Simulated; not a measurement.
ClGe, charge +1, singlet, geometry from GFN2-xTB (a state made from the parent by changing its charge). Base run: the program with HF/STO-3G.

Input for the program:
Input:
```yaml
crystal:
  periodic: [false, false, false]
  atoms:
    - {symbol: Cl, position_ang: [-0.00000000, -0.00000000, -1.31702698]}
    - {symbol: Ge, position_ang: [0.00000000, 0.00000000, 0.69967058]}
basis:
  gaussian:
    orbitals: STO-3G
hamiltonian:
  xc: hf
total_charge: 1
```

Variants of this job, named by their change:

```tsv
change	basis functions	E (Eh)
base	27	-2506.14102
basis = pcseg-0	35	-2531.38846
basis = cc-pVDZ	45	___
basis = pcseg-1	45	-2534.30855
basis = aug-pcseg-1	63	-2534.31516
basis = def2-SVPD	65	-2534.21922
basis = 6-311G**	___	___
basis = pcseg-2	___	___
basis = cc-pV(T+d)Z	82	-2534.68771
basis = def2-TZVP	85	-2534.63951
basis = def2-TZVPP	90	-2534.63955
basis = def2-TZVPD	100	-2534.64073
basis = def2-QZVP	___	___
```

Problem. What belongs in the gaps?

Solution. 
- basis = cc-pVDZ, E (Eh): -2534.59487
- basis = 6-311G**, basis functions: 71
- basis = 6-311G**, E (Eh): -2534.58430
- basis = pcseg-2, basis functions: 77
- basis = pcseg-2, E (Eh): -2534.65014
- basis = def2-QZVP, basis functions: 145
- basis = def2-QZVP, E (Eh): -2534.69433

Totals compare only among sets that treat the same electrons; sets with core potentials leave the core out.
